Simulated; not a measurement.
Calculated with an electronic-structure code (gas phase, PBE0-D4/def2-TZVP geometries, no zero-point term in ΔE). CCSD(T)/CBS adds triple-zeta CCSD(T) − MP2 to the extrapolated MP2 energy (def2 sets, frozen cores). This one scheme is used for every species. Functionals use def2-TZVPP. HSE06 is defined as in plane-wave codes. For V outer-core shells are correlated without core-valence functions, which leaves a few kJ/mol of doubt a bond. Scalar relativity is left out up to krypton. One conformer a species, not always the lowest.

Consider the ligand exchange at a V–C bond: `[CH3][V](=[NH])([OH])[F]` + NH₃ → `[NH]=[V]([NH2])([OH])[F]` + CH₄.

```tsv
level	ΔE (kJ/mol)	difference from CCSD(T)/CBS
LDA (SPW92)	-116.0	-14.7
B97M-V	-109.0	-7.7
HSE06-D4	-103.6	-2.3
r2SCAN	-111.5	-10.2
r2SCANh	-108.6	-7.3
r2SCAN0	-104.3	-3.0
HSE06	-103.5	-2.2
CAM-B3LYP	-107.8	-6.5
RPA@PBE/def2-TZVPP	-102.2	-0.9
CCSD(T)/def2-SVP	-116.0	-14.7
HF/def2-TZVPP	-89.2	12.1
SCS-MP2/def2-TZVPP	-113.8	-12.5
CCSD/def2-TZVPP	-92.1	9.2
HF/def2-QZVPP	-88.3	13.0
SCS-MP2/def2-QZVPP	-113.0	-11.7
CCSD/CBS(def2)	-91.1	10.2
CCSD(T)/CBS	-101.3	0
```

Largest T1 diagnostic among the species: 0.031, so the coupled-cluster value is less sure than usual.

From r2SCAN to r2SCAN0 (25 % exact exchange), in def2-TZVPP and without D4, ΔE moves by +7.2 kJ/mol. Leaving LDA and LC-ωPBE aside and taking each functional with its dispersion term where it has one, the values, not all of them listed here, spread over 16.2 kJ/mol, from B2PLYP to ωB97M-V. LDA lies −5.9 kJ/mol from PBE without D4.

CCSD(T)/CBS has its own doubt, a few kJ/mol and more with outer-core shells, so smaller differences from it don't rank the levels.

Wall times of runs on species here (4 to 10 atoms): PBE0-D4/def2-TZVPP single point (4 runs), 0.25 to 3.6 s each on 2 to 4 threads; HSE06-D4/def2-TZVPP single point, 3.7 s on 4 threads; PBE0-D4/def2-TZVP relaxation (4 runs), 0.85 to 27 s each on 2 to 4 threads; CCSD(T)/def2-TZVPP single point (4 runs), 0.55 s to 4.8 min each on 2 to 4 threads. They ran on AMD EPYC 7R13 or Intel Xeon Platinum 8581C (where recorded). Some hosts were shared with other jobs. The program was a development build.
